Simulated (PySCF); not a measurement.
Geometries of 2 isomers of C2H6F2Si, from PBE0-D3(BJ)/def2-SVP geometry optimisation, gas phase in PySCF 2.14.0. One conformer each, no zero-point energy, no frequencies.

Question: Which is lower in electronic energy at this level?
A.
```xyz
11
angstrom
F     -0.902   -1.657   -0.646
C     -1.292   -0.525   -0.006
F     -2.505   -0.182   -0.499
C     -0.294    0.576   -0.237
Si     1.491    0.133    0.219
H     -1.423   -0.773    1.063
H     -0.335    0.853   -1.303
H     -0.604    1.461    0.341
H      1.529   -0.422    1.607
H      2.316    1.377    0.172
H      2.057   -0.869   -0.727
```
B.
```xyz
11
angstrom
Si     0.521   -0.013    0.408
F      0.482   -0.015    2.030
F      2.095   -0.027    0.016
C     -0.238    1.559   -0.204
H     -1.295    1.624    0.097
H     -0.191    1.616   -1.302
H      0.289    2.433    0.207
C     -0.266   -1.569   -0.208
H     -0.254   -1.607   -1.309
H     -1.314   -1.634    0.124
H      0.269   -2.453    0.171
```

Answer: B. That is SiF2Me2 (`C[Si](C)(F)F`), 96.6 kcal/mol below the other.

```
      SMILES            atoms numbered as above      E (Eh)  relative (kcal/mol)  relative (kJ/mol)  dipole (D)
C[Si](C)(F)F                                  –  -568.44661                  0.0                0.0        2.52
FC(F)C[SiH3]  [F:1][CH:2]([F:3])[CH2:4][SiH3:5]  -568.29267                 96.6              404.2        1.76
```

Cost: of two timed runs behind this (PBE0-D3(BJ)/def2-SVP geometry optimisation; inputs of 11 atoms), the shorter needed 29 s of wall time and the longer 89 s, on one thread of AMD EPYC or Arm Neoverse V1. The hosts were shared with other jobs.
